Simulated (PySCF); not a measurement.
Compound: C8H8F (doublet state).
Z-matrix (Å and degrees, GFN2-xTB geometry), rows numbered from 1:
```
C 
C   1  1.5299
C   2  1.5016  1  110.54
C   3  1.3686  2  123.35  1    92.96
C   4  1.3610  3  126.28  2  -178.19
C   5  1.3921  4  116.21  3     0.16
F   6  1.3502  5  119.15  4  -179.85
C   6  1.3826  5  121.17  4     0.14
C   8  1.3823  6  119.41  5    -0.14
H   1  1.0875  2  110.26  3  -179.67
H   1  1.0874  2  110.32  3   -59.56
H   1  1.0879  2  110.50  3    60.16
H   2  1.0910  1  109.43  3   120.58
H   2  1.0919  1  109.36  3  -120.80
H   5  1.0787  4  123.51  3   179.98
H   8  1.0790  6  119.47  5   179.96
H   9  1.0808  3  118.75  2    -1.94
```

Structure optimised with GFN2-xTB, isolated species. This method treats the open shell by occupation alone, without spin polarisation.

Masses are those of the commonest isotopes; rigid-rotor values at the optimised geometry. The values belong to one conformer with, in the numbering `[CH3:1][CH2:2][c:3]1[c:4][cH:5][c:6]([F:7])[cH:8][cH:9]1`, C1–C2–C3–C4 93°.

(1) What are A, B and C (MHz)?

(2) What kind of rotor is it?

(3) What does the inertial defect say?

(4) Give the other two planar moments, Paa and Pbb, and the rms extents of the mass along the axes.

(5) Give the coordinates in the principal-axis frame, origin at the centre of mass.

(6) Where do the levels up to J = 5 lie, in MHz?

Answers

(1) Ia = 107.34, Ib = 537.82, Ic = 599.99 u·Å²; 505379 MHz·u·Å²/I gives A = 4708, B = 939.7, C = 842.3 MHz.

(2) A near-prolate asymmetric top. Ray's parameter κ = (2B − A − C)/(A − C) = -0.950; −1 is the prolate and +1 the oblate limit.

(3) Not planar: Δ = Ic − Ia − Ib = -45.17 u·Å². For a rigid frame Δ = −2 Σ m c², so Σ m c² = 22.58 u·Å² lies off the ab plane: 6.96 from hydrogen and 15.62 from heavier atoms. The atom farthest from that plane is 1.48 Å away.

(4) Paa = Σ m a² = (Ib + Ic − Ia)/2 = 515.24 and Pbb = Σ m b² = (Ia + Ic − Ib)/2 = 84.75 u·Å². With the mass M = 123.06 u, the rms extents √(P/M) along a, b and c are 2.05, 0.83, 0.43 Å.

(5) The sense of each axis is arbitrary; atoms in the order of the calculation.
```csv
atom,mass (u),a (Å),b (Å),c (Å)
C1,12.000,3.242,-0.019,0.834
C2,12.000,2.538,0.084,-0.521
C3,12.000,1.047,0.057,-0.343
C4,12.000,0.283,1.186,-0.221
C5,12.000,-1.063,1.230,-0.023
C6,12.000,-1.712,0.001,0.063
F7,18.998,-3.048,-0.024,0.256
C8,12.000,-1.013,-1.187,-0.044
C9,12.000,0.355,-1.154,-0.244
H10,1.008,4.321,0.007,0.700
H11,1.008,2.950,0.809,1.475
H12,1.008,2.975,-0.948,1.332
H13,1.008,2.828,1.015,-1.010
H14,1.008,2.848,-0.750,-1.154
H15,1.008,-1.621,2.148,0.068
H16,1.008,-1.544,-2.123,0.028
H17,1.008,0.908,-2.078,-0.329
```

(6) Above 0(0,0):
J = 1: 1(0,1) 1782, 1(1,1) 5551, 1(1,0) 5648
J = 2: 2(0,2) 5344, 2(1,2) 9017, 2(1,1) 9309, 2(2,1) 20615, 2(2,0) 20617
J = 3: 3(0,3) 10683, 3(1,3) 14216, 3(1,2) 14800, 3(2,2) 25961, 3(2,1) 25971, 3(3,1) 45049, 3(3,0) 45049
J = 4: 4(0,4) 17792, 4(1,4) 21146, 4(1,3) 22119, 4(2,3) 33088, 4(2,2) 33116, 4(3,2) 52181, 4(3,1) 52181, 4(4,1) 78899, 4(4,0) 78899
J = 5: 5(0,5) 26665, 5(1,5) 29804, 5(1,4) 31264, 5(2,4) 41994, 5(2,3) 42059, 5(3,3) 61097, 5(3,2) 61098, 5(4,2) 87813, 5(4,1) 87813, 5(5,1) 122166, 5(5,0) 122166
The levels of one J sum to (2J + 1)J(J + 1)(A + B + C)/3.

For this open shell read J as N, the rotation without spin; fine and hyperfine splittings come on top. Not checked by GFN2-xTB frequencies. Constants of a rigid frame at the computed geometry: no zero-point averaging, no centrifugal distortion.

Time and hardware: the calculation behind this (17 atoms in its input) needed 86 s (wall time) on one thread (processor not recorded).
